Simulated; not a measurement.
Question: Mt I, 109 electrons, occupied as [Rn] 5f14 6d7 7s2 (a chosen configuration; the ground configuration is not known). Method: scalar-relativistic Kohn-Sham, r2SCAN, spin-polarised, spherical densities, finite nucleus; open shells are filled with parallel spins first (spin-orbit coupling, left out, can overturn this in heavy ions); meta-GGA in the generalised Kohn-Sham scheme; Fermi nuclear charge, rms radius 6.02 fm (estimated from 0.836 A^(1/3) + 0.57 fm); hard spherical wall at 3.5 bohr; computed with a radial shooting solver on a logarithmic mesh with Libxc functionals. Some entries of the table are withheld. Estimate them.

orbital,occ.,eigenvalue (hartree),<1/r> (bohr^-1),<r^2> (bohr^2)
1s down,1,-6564.809,174.5,0.0001548
1s up,1,-6564.808,174.5,0.0001548
2s up,1,-1319.707,41.25,0.002258
2s down,1,-1319.702,41.25,0.002258
2p up,3,-1010.529,30.23,0.002286
2p down,3,-1010.524,30.23,0.002286
3s up,1,-351.1740,14.81,0.01463
3s down,1,-351.1733,14.81,0.01463
3p up,3,-268.1453,11.82,0.01720
3p down,3,-268.1445,11.82,0.01720
3d up,5,-214.5833,10.67,0.01465
3d down,5,-214.5803,10.67,0.01465
4s up,1,-98.57548,6.476,0.06549
4s down,1,-98.57222,6.476,0.06549
4p up,3,-71.62439,5.355,0.08152
4p down,3,-71.62229,5.355,0.08152
4d up,5,-51.13516,4.797,0.08803
4d down,5,-51.13206,4.797,0.08803
4f up,7,-31.70202,4.438,0.08044
4f down,7,-31.69865,4.438,0.08044
5s up,1,-24.39521,3.035,0.2577
5s down,1,-24.38457,3.035,0.2578
5p up,3,-15.57679,2.514,0.3413
5p down,3,-15.56827,2.513,0.3414
5d up,5,-8.21470,2.142,0.4434
5d down,5,-8.20778,2.141,0.4432
6s up,1,-3.77534,1.345,1.139
6s down,1,-3.74340,1.354,1.125
6p up,3,-1.54998,1.018,1.843
6p down,3,-1.48220,1.028,1.818
5f up,7,-1.44492,1.673,0.7160
5f down,7,-1.43050,1.678,0.7079
6d up,5,0.11872,0.7152,3.323
7s up,1,(1),0.6107,4.633
6d down,2,0.20296,0.7152,3.339
7s down,1,(2),0.6028,4.681
7p up,0,0.84802,0.5995,5.240
7p down,0,0.89648,0.5939,5.274
6f up,0,1.35254,0.5538,5.043
6f down,0,1.42035,0.5476,5.084
7d up,0,(3),0.6675,5.086
7d down,0,(4),0.6719,5.059

Answer: 
(1) 7s up eigenvalue (hartree): 0.13827
(2) 7s down eigenvalue (hartree): 0.20791
(3) 7d up eigenvalue (hartree): 1.90838
(4) 7d down eigenvalue (hartree): 1.95492

Run time: the run behind this needed 0.34 s of wall time on one thread (processor not recorded).
